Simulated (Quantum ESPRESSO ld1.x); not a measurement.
Input file for ld1.x (Quantum ESPRESSO 7.5):

```
 &input
    zed=91.0,
    iswitch=1,
    rel=1,
    lsd=1,
    dft='PW',
    config='[Rn] 5f1 6d1 7s2 7p1',
    verbosity='high',
    prefix='ld1',
    max_out_wfc=37,
    file_charge='ld1.rho',
 /
```

Command: `OMP_NUM_THREADS=1 ld1.x < ld1.in > ld1.out`

It prints (banner and zero overlaps left out):

```
     Program LD1 v.7.5 starts

     --------------------------- All-electron run ----------------------------

     scalar relativistic calculation

     atomic number is 91.00
     dft =PW   lsd =1 sic =0 latt =0  beta=0.20 tr2=1.0E-14
     Exchange-correlation= PW
                           (   1   4   0   0   0   0   0)
     mesh =2141 r(mesh) = 100.39782 a.u. xmin = -8.00 dx = 0.00800
     1 Ry =  13.60569312 eV, c = 137.03599908

     n l     nl                  e(Ry)          e(Ha)          e(eV)
     1 0     1S 1( 1.00)   -8303.655166806   -4151.827583403-112976.9839987
     2 0     2S 1( 1.00)   -1546.564878966    -773.282439483 -21042.0871380
     2 1     2P 1( 3.00)   -1289.423961105    -644.711980553 -17543.5067202
     3 0     3S 1( 1.00)    -389.334493999    -194.667246999  -5297.1656475
     3 1     3P 1( 3.00)    -317.798049420    -158.899024710  -4323.8627355
     4 0     4S 1( 1.00)     -98.782190584     -49.391095292  -1344.0001711
     4 1     4P 1( 3.00)     -75.411064493     -37.705532247  -1026.0198016
     3 2     3D 1( 5.00)    -254.792527945    -127.396263973  -3466.6289453
     5 0     5S 1( 1.00)     -22.189708944     -11.094854472   -301.9063704
     5 1     5P 1( 3.00)     -14.992579949      -7.496289975   -203.9844419
     4 2     4D 1( 5.00)     -51.588341887     -25.794170943   -701.8951484
     6 0     6S 1( 1.00)      -3.781386179      -1.890693089    -51.4483799
     5 2     5D 1( 5.00)      -7.353923245      -3.676961623   -100.0552229
     4 3     4F 1( 7.00)     -26.191191884     -13.095595942   -356.3493193
     6 1     6P 1( 3.00)      -2.002345053      -1.001172526    -27.2432923
     5 3     5F 1( 1.00)      -0.593075461      -0.296537730     -8.0692027
     6 2     6D 1( 1.00)      -0.388763774      -0.194381887     -5.2894006
     7 0     7S 1( 1.00)      -0.454797916      -0.227398958     -6.1878409
     7 1     7P 1( 1.00)      -0.170630988      -0.085315494     -2.3215529
     1 0     1S 2( 1.00)   -8303.654949825   -4151.827474913-112976.9810466
     2 0     2S 2( 1.00)   -1546.563328245    -773.281664122 -21042.0660394
     2 1     2P 2( 3.00)   -1289.422543683    -644.711271841 -17543.4874352
     3 0     3S 2( 1.00)    -389.327684778    -194.663842389  -5297.0730034
     3 1     3P 2( 3.00)    -317.791031022    -158.895515511  -4323.7672453
     4 0     4S 2( 1.00)     -98.776246604     -49.388123302  -1343.9192991
     4 1     4P 2( 3.00)     -75.405475819     -37.702737909  -1025.9437638
     3 2     3D 2( 5.00)    -254.786512533    -127.393256266  -3466.5471014
     5 0     5S 2( 1.00)     -22.163930800     -11.081965400   -301.5556409
     5 1     5P 2( 3.00)     -14.960111056      -7.480055528   -203.5426801
     4 2     4D 2( 5.00)     -51.582201561     -25.791100781   -701.8116050
     6 0     6S 2( 1.00)      -3.724577279      -1.862288640    -50.6754555
     5 2     5D 2( 5.00)      -7.313318432      -3.656659216    -99.5027663
     4 3     4F 2( 7.00)     -26.183066344     -13.091533172   -356.2387657
     6 1     6P 2( 3.00)      -1.943643956      -0.971821978    -26.4446232
     5 3     5F 2( 0.00)      -0.538965469      -0.269482735     -7.3329988
     6 2     6D 2( 0.00)      -0.332194545      -0.166097273     -4.5197370
     7 0     7S 2( 1.00)      -0.403879660      -0.201939830     -5.4950627
     7 1     7P 2( 0.00)      -0.133126992      -0.066563496     -1.8112850

     final scf error:  8.0E-15 reached in  34 iterations

     Etot =  -54384.304193 Ry,  -27192.152097 Ha, -739936.153559 eV
     Total magnetization:    3.00 Bohr mag.

     Ekin =   63734.718254 Ry,   31867.359127 Ha,  867155.017850 eV
     Encl = -137468.474741 Ry,  -68734.237370 Ha,-1870353.881406 eV
     Eh   =   20247.086865 Ry,   10123.543433 Ha,  275475.650523 eV
     Exc  =    -897.634572 Ry,    -448.817286 Ha,  -12212.940526 eV
```

Run on one thread of a shared host, so times are rough (Intel(R) Xeon(R) Processor @ 2.60GHz): 1.2 s of CPU time, 1.2 s wall, 34 iterations on 2141 mesh points.
